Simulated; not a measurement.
The numbers below are computed, except where a source is named.
Question: The mean radii <r> (bohr) of the occupied orbitals of an atom or ion are listed with their occupations. Level of theory: scalar-relativistic Kohn-Sham, PBEsol, spin-polarised, spherical densities, finite nucleus; Fermi nuclear charge, rms radius of each element as measured or else 0.836 A^(1/3) + 0.57 fm (a radial shooting solver on a logarithmic mesh with Libxc functionals).

| orbital | occ. | <r> |
|---|---|---|
| 1s | 2 | 0.01344 |
| 2s | 2 | 0.05601 |
| 2p | 6 | 0.05218 |
| 3s | 2 | 0.1377 |
| 3p | 6 | 0.1394 |

Name the element and its charge. Open shells, if any, are filled with parallel spins first.

Answer: Z = 93, neptunium, charge +75: Np75+ in [Ar]. The 1s radius gives Z: for a bare nucleus <r> = (2 gamma + 1)/(2Z) with gamma = sqrt(1 - (Z/c)^2), 0.01327 bohr for Z = 93, and screening makes it slightly larger (0.01344 here). The occupations add up to 18, and the charge is Z minus that.

The run behind this needed 0.1 s on one thread (processor not recorded).
